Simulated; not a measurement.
Two structures of C3H12SeSi, closed shell, reached by relaxing down either side of one saddle point (PBE0-D4/def2-TZVP). Energies are electronic, without zero-point energy. Computed with an electronic-structure code (basis: def2-TZVPP and def2-QZVPP); correlated methods freeze the cores. Filled d shells of the heavier atoms are correlated. The def2 sets are not built for correlating such inner shells, so the correlated values are less sure here. Extrapolation: Hartree–Fock as exp(−7.88 √X), correlation as X^−2.97. First:

```
17
angstrom
Si 0.4059 -0.3472 0.1122
H -0.6160 -1.1714 0.8351
C 0.6823 1.2318 1.0783
C 1.9861 -1.3469 0.0075
C -0.2501 0.0382 -1.5979
H -2.5904 -0.1320 1.0611
Se -3.5606 0.9605 0.9118
H 1.0208 1.0217 2.0960
H 1.4413 1.8529 0.5942
H -0.2387 1.8169 1.1396
H 2.3620 -1.5962 1.0029
H 1.8262 -2.2823 -0.5345
H 2.7665 -0.7861 -0.5147
H 0.4773 0.6221 -2.1687
H -1.1727 0.6208 -1.5355
H -0.4607 -0.8757 -2.1590
H -4.0793 0.3730 -0.3284
```

Second:

```
atom    x (Å)    y (Å)    z (Å)
 Si1  -0.1223   0.2220  -0.3112
  H2  -0.4086  -1.7032   3.4272
  C3   0.4835   1.3921   1.0129
  C4   0.8553  -1.3703  -0.3068
  C5  -0.0501   1.0196  -1.9995
  H6  -0.8741  -1.5504   2.8618
 Se7  -2.3112  -0.2030   0.2634
  H8   0.4341   0.9290   2.0008
  H9   1.5241   1.6692   0.8206
 H10  -0.1102   2.3088   1.0340
 H11   0.8163  -1.8501   0.6730
 H12   0.4634  -2.0746  -1.0444
 H13   1.9033  -1.1737  -0.5535
 H14   0.9851   1.2495  -2.2704
 H15  -0.6251   1.9478  -2.0165
 H16  -0.4592   0.3560  -2.7650
 H17  -2.5043  -1.1687  -0.8265
```

(1) Which bonds change from the first to the second?

(2) Give the saddle point's structure and its height above each. (To be estimated.)

The T1 diagnostic stays at or below 0.011.

Results:

(1) C₃H₁₀Si (C[SiH](C)C) + H₂Se → C₃H₁₀SeSi ([CH3][Si]([CH3])([CH3])[SeH]) + H₂; bonds formed: Si1–Se7, H2–H6; bonds broken: Si1–H2, H6–Se7.

(2) The calculation gives: 1.933 eV above the first and 2.466 eV above the second (CCSD(T) at an estimated basis limit (MP2 extrapolated from triple and quadruple zeta, plus CCSD(T) − MP2 in triple zeta)).
Si1  (0.051, -0.026, 0.068)
H2  (-0.611, -1.381, 1.022)
C3  (0.550, 1.400, 1.152)
C4  (1.524, -1.208, 0.043)
C5  (-0.412, 0.174, -1.724)
H6  (-1.304, -0.832, 1.041)
Se7  (-2.558, 0.677, 0.744)
H8  (0.253, 1.207, 2.186)
H9  (1.635, 1.531, 1.132)
H10  (0.057, 2.318, 0.832)
H11  (1.867, -1.464, 1.049)
H12  (1.299, -2.137, -0.488)
H13  (2.356, -0.722, -0.480)
H14  (0.491, 0.141, -2.343)
H15  (-0.955, 1.104, -1.886)
H16  (-1.059, -0.649, -2.038)
H17  (-3.187, -0.133, -0.309)
(Å)

Labels in which every atom is bracketed show which atoms are joined, not bond orders.

For scale, one of the runs: CCSD(T)/def2-TZVPP, 351 basis functions, launched by `dft run in.yaml --threads 5 --pin off --events-out ev --progress --plain --max-ram 66560MiB --backend cuda --devices 0, --max-vram 37GiB`. The run took 18 s on 5 CPU threads of an AMD EPYC 7R13 and a share of one NVIDIA H100 (shared host), with 0.86 GiB of host memory at its peak.
